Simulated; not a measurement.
Results of a calculation; reference values are marked as such.
Q: Species: Rf III. Configuration: [Rn] 5f14 7s2. Level of theory: Dirac Kohn-Sham, PBE, spin-unpolarised, spherical densities, finite nucleus; Fermi nuclear charge, rms radius 5.95 fm (estimated from 0.836 A^(1/3) + 0.57 fm) (a radial shooting solver on a logarithmic mesh with Libxc functionals). Some entries of the table are withheld. Estimate them.

orbital  occ.  eigenvalue (eV)  r(max) (bohr)  <r> (bohr)
1s1/2       2        -157139.6       0.006357     0.01125
2s1/2       2        -30843.54        0.03978     0.04625
2p1/2       2              (1)            (2)     0.03662
2p3/2       4              (3)            (4)     0.04863
3s1/2       2        -8092.590         0.1133      0.1214
3p1/2       2        -7661.043         0.1039      0.1130
3p3/2       4        -5952.001         0.1247      0.1344
3d3/2       4        -5275.025        0.09487         (5)
3d5/2       6        -4957.546         0.1002         (6)
4s1/2       2        -2218.074         0.2510      0.2612
4p1/2       2        -2013.236         0.2457      0.2575
4p3/2       4        -1541.219         0.2845      0.2977
4d3/2       4        -1219.653            (7)      0.2903
4d5/2       6        -1137.976            (8)      0.3016
4f5/2       6        -714.3670         0.2329      0.2826
4f7/2       8        -691.1602         0.2374      0.2879
5s1/2       2        -538.9476         0.5066      0.5261
5p1/2       2              (9)         0.5146      0.5391
5p3/2       4             (10)         0.5905      0.6224
5d3/2       4        -198.2975         0.6197      0.6732
5d5/2       6        -179.8401         0.6428      0.7009
6s1/2       2         -95.3288          1.049       1.142
6p1/2       2         -68.1052          1.125       1.254
6p3/2       4         -47.3174          1.338       1.515
5f5/2       6             (11)         0.7354      0.9244
5f7/2       8             (12)         0.7511      0.9529
7s1/2       2         -20.2742          2.549       2.836

A: 
(1) 2p1/2 eigenvalue (eV): -29934.19
(2) 2p1/2 r(max) (bohr): 0.02712
(3) 2p3/2 eigenvalue (eV): -22742.61
(4) 2p3/2 r(max) (bohr): 0.03777
(5) 3d3/2 <r> (bohr): 0.1151
(6) 3d5/2 <r> (bohr): 0.1211
(7) 4d3/2 r(max) (bohr): 0.2708
(8) 4d5/2 r(max) (bohr): 0.2813
(9) 5p1/2 eigenvalue (eV): -451.8632
(10) 5p3/2 eigenvalue (eV): -325.4472
(11) 5f5/2 eigenvalue (eV): -37.5431
(12) 5f7/2 eigenvalue (eV): -34.5474

Timing: the run behind this needed 0.26 s on one thread (processor not recorded).
